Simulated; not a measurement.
Species: Fr I. Configuration: [Rn] 7s1. All-electron calculation, scalar-relativistic Kohn-Sham, PBE, spin-polarised, spherical densities, finite nucleus; open shells are filled with parallel spins first (spin-orbit coupling, left out, can overturn this in heavy ions); Fermi nuclear charge, rms radius 5.6951 fm. Program: a radial shooting solver on a logarithmic mesh with Libxc functionals.

Unscreened Slater integrals over Kohn-Sham orbitals (eV). They are taken over the spin-up orbitals. Empty in this configuration: 7p.

\begin{tabular}{lr}
integral & value \\ \hline
F0(7s,7s) & 4.5103 \\
F0(7s,6p) & 5.6342 \\
G1(7s,6p) & 0.52834 \\
F0(7s,6s) & 5.7541 \\
G0(7s,6s) & 0.18903 \\
F0(7s,5d) & 5.9235 \\
G2(7s,5d) & 0.16305 \\
F0(7s,7p) & 3.4427 \\
G1(7s,7p) & 1.7415 \\
F0(6p,6p) & 10.833 \\
F2(6p,6p) & 5.8540 \\
F0(6p,6s) & 12.022 \\
G1(6p,6s) & 7.3612 \\
F0(6p,5d) & 13.398 \\
F2(6p,5d) & 4.2211 \\
G1(6p,5d) & 1.3608 \\
G3(6p,5d) & 1.2362 \\
F0(6p,7p) & 3.7990 \\
F2(6p,7p) & 0.64113 \\
G0(6p,7p) & 0.10933 \\
G2(6p,7p) & 0.14356 \\
F0(6s,6s) & 13.879 \\
F0(6s,5d) & 16.438 \\
G2(6s,5d) & 3.0218 \\
F0(6s,7p) & 3.8456 \\
G1(6s,7p) & 0.19253 \\
F0(5d,5d) & 23.692 \\
F2(5d,5d) & 12.529 \\
F4(5d,5d) & 8.4731 \\
F0(5d,7p) & 3.9073 \\
F2(5d,7p) & 0.25916 \\
G1(5d,7p) & 0.055410 \\
G3(5d,7p) & 0.053151 \\
F0(7p,7p) & 2.9434 \\
F2(7p,7p) & 1.5706 \\
\end{tabular}

Timing: the calculation behind this took 0.51 s (wall time) on one thread (processor not recorded).
